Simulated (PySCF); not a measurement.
# A survey of 19F NMR shifts

[PySCF: shielding tensors at PBE0/pcSseg-1 (GIAO); geometry from GFN2-xTB; relativity neglected; averaged over atoms made equivalent by symmetry, fast rotation or ring inversion; no solvent model; one computed conformer]

Shieldings were converted by a linear fit to measured shifts: 19F: δ = 146.13 − 0.903σ +14.6 on sp3 carbon (rms 6.0 ppm, 223 shifts, 7.0 ppm with the 5 outliers that the fit left out vs CFCl3, solution or neat liquid). A few per cent of atoms miss by over 2 rms, more outside the fitted compound classes.

**Question.** Give the 19F shifts of `CC(F)(F)C1=C(F)C(=O)OC1=O`, `CO/C(F)=C1C(Cl)=C\1C(F)(F)F`, `C=C(F)/C=C1/C(=C)C(F)=C1CF`, `NC(=S)CCC(F)(F)F`, `FC1=C[C@@H](F)CCO1`, `C[C@]([SiH3])(CF)C(=S)CF`.

**Answer.** 
```tsv
compound	environment	δ (ppm)
[CH3:1][C:2]([F:3])([F:4])[C:5]1=[C:6]([F:7])[C:8](=[O:9])[O:10][C:11]1=[O:12]	F3/4: fluorine of a CF2 group (×2)	-94.8
[CH3:1][C:2]([F:3])([F:4])[C:5]1=[C:6]([F:7])[C:8](=[O:9])[O:10][C:11]1=[O:12]	F7: vinylic fluorine	-109.7
[CH3:1][O:2]/[C:3]([F:4])=[C:5]1[C:6]([Cl:7])=[C:8]\1[C:9]([F:10])([F:11])[F:12]	F10/11/12: fluorine of a CF3 group (×3)	-59.2
[CH3:1][O:2]/[C:3]([F:4])=[C:5]1[C:6]([Cl:7])=[C:8]\1[C:9]([F:10])([F:11])[F:12]	F4: vinylic fluorine	-131.4
[CH2:1]=[C:2]([F:3])/[CH:4]=[C:5]1/[C:6](=[CH2:7])[C:8]([F:9])=[C:10]1[CH2:11][F:12]	F9: vinylic fluorine	-92.2
[CH2:1]=[C:2]([F:3])/[CH:4]=[C:5]1/[C:6](=[CH2:7])[C:8]([F:9])=[C:10]1[CH2:11][F:12]	F3: vinylic fluorine	-117.0
[CH2:1]=[C:2]([F:3])/[CH:4]=[C:5]1/[C:6](=[CH2:7])[C:8]([F:9])=[C:10]1[CH2:11][F:12]	F12: fluorine on an sp3 carbon	-232.7
NC(=S)CCC(F)(F)F	fluorine of a CF3 group (×3)	-66.6
[F:1][C:2]1=[CH:3][C@@H:4]([F:5])[CH2:6][CH2:7][O:8]1	F1: vinylic fluorine	-80.7
[F:1][C:2]1=[CH:3][C@@H:4]([F:5])[CH2:6][CH2:7][O:8]1	F5: fluorine on an sp3 carbon	-157.0
[CH3:1][C@:2]([SiH3:3])([CH2:4][F:5])[C:6](=[S:7])[CH2:8][F:9]	F9: fluorine on an sp3 carbon	-184.8
[CH3:1][C@:2]([SiH3:3])([CH2:4][F:5])[C:6](=[S:7])[CH2:8][F:9]	F5: fluorine on an sp3 carbon	-217.5
```

Time and hardware: 6 timed runs behind this (PBE0/pcSseg-1 NMR shielding; inputs of 14 to 19 atoms) took 35 to 92 s of wall time each (median 46 s), on one thread of various Arm Neoverse and Intel Xeon processors (where recorded). Some hosts were shared, so the times are rough.
